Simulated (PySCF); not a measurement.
# Hs(98+) (hassium, charge +98): Hartree-Fock from Schrödinger to Dirac-Coulomb-Breit

Occupied: 1s1/2, 2s1/2, 2p1/2, 2p3/2. Hartree-Fock calculated with PySCF 2.14 in an uncontracted even-tempered set (15 s from 36 bohr⁻², ratio 2.7; 14 p from 43 bohr⁻², ratio 2.7), Gaussian nucleus throughout. NR is non-relativistic, sf-X2C the spin-free one-electron X2C Hamiltonian, X2C adds the bare one-electron spin-orbit term, X2C-SNSO screens it by Boettger's factors, DC is four-component Dirac-Coulomb, and the Gaunt and Breit terms are added at first order (total energies over the DC spinors, levels after relaxing the spinors in that mean field). QED terms are absent. Levels marked empty are virtual spinors of this ion.

```json
{"Hamiltonian": "NR", "E (hartree)": "-22393.1385"}
{"Hamiltonian": "sf-X2C", "E (hartree)": "-26596.6574"}
{"Hamiltonian": "X2C", "E (hartree)": "-26818.7779"}
{"Hamiltonian": "X2C-SNSO", "E (hartree)": "-26808.6618"}
{"Hamiltonian": "DC", "E (hartree)": "-26837.2501"}
{"Hamiltonian": "DC+Gaunt", "E (hartree)": "-26784.4793"}
{"Hamiltonian": "DC+Breit", "E (hartree)": "-26788.6219"}
```

```
   level (eV)         NR     sf-X2C        X2C   X2C-SNSO         DC   DC+Gaunt   DC+Breit
        1s1/2  -151705.8  -185999.3  -185814.6  -185823.1  -186197.0  -185323.1  -185375.0
        2s1/2   -35552.9   -45965.3   -45917.5   -45919.6   -45992.4   -45879.6   -45889.4
        2p1/2   -34984.5   -38070.5   -45243.2   -45039.1   -45131.1   -44937.1   -44951.4
        2p3/2   -34984.5   -38070.5   -35952.8   -35987.9   -36024.2   -35923.2   -35938.4
3s1/2 (empty)   -15124.5   -18470.6   -18461.6   -18462.0   -18479.7   -18448.8   -18453.0
3p1/2 (empty)   -14945.1   -16239.0   -18214.1   -18160.0   -18184.9   -18134.9   -18140.4
3p3/2 (empty)   -14945.1   -16239.0   -15626.6   -15636.9   -15645.0   -15618.0   -15623.5
```

Question: How large are the two-electron picture-change error of X2C and the Breit correction in the total energy?

Answer: X2C-1e lies 18.4723 hartree above Dirac-Coulomb; Gaunt adds 52.7709 and the full Breit term 48.6283 hartree.

```tsv
interval (eV)	X2C	X2C-SNSO	DC	DC+Gaunt	DC+Breit
2p3/2 − 2p1/2	9290	9051	9107	9014	9013
3p3/2 − 3p1/2	2587	2523	2540	2517	2517
```

Weight of the small component: 1s1/2 0.188, 2s1/2 0.0468, 2p1/2 0.0470, 2p3/2 0.0370, 3s1/2 0.0185, 3p1/2 0.0184, 3p3/2 0.0158.

Koopmans' value for the highest occupied level at DC+Breit: 35938.4 eV, against an ionisation energy of 35900 ± 500 eV (theoretical estimate listed by NIST; NIST Atomic Spectra Database, ionization energies); the former lacks relaxation, correlation, QED and recoil.

The whole ladder took 120 s of wall time on 1 thread of AMD EPYC 7R43 64-Core Processor (shared host), launched as `OMP_NUM_THREADS=1 python relrun2.py TASK.json OUT` (a driver that calls PySCF for each Hamiltonian).
